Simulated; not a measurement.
The cluster Si₄C. The state is a singlet with charge 0. Geometry B3LYP-D4/def2-SVP; atoms count from 1.

```xyz
5

Si   -2.061    0.667   -3.218
Si    2.088   -0.646    3.204
Si    0.899   -0.294    1.410
Si   -0.917    0.281   -1.401
C    -0.010   -0.007    0.005
```

Another isomer (singlet) lies 4.48 eV lower at PBE0-D4/def2-TZVP; other spin states weren't run for this one.

Estimate the Mulliken populations from the PBE0/def2-TZVP orbitals of the program.


| atom | charge (e) |
| --- | --- |
| Si1 | 0.03 |
| Si2 | 0.03 |
| Si3 | 0.09 |
| Si4 | 0.09 |
| C5 | -0.24 |
Mulliken values and Mayer orders depend strongly on the basis.

And the Mayer bond orders between bonded heavy atoms (over 0.3)?

Si1–Si4 1.77 (2.18 Å); Si2–Si3 1.77 (2.18 Å); Si3–C5 1.75 (1.70 Å); Si4–C5 1.75 (1.70 Å). Values over 0.3 also appear between atoms too far apart for a bond (Si1–Si2 0.47 at 7.76 Å); they arise where an orbital or an unpaired electron spreads over both atoms.
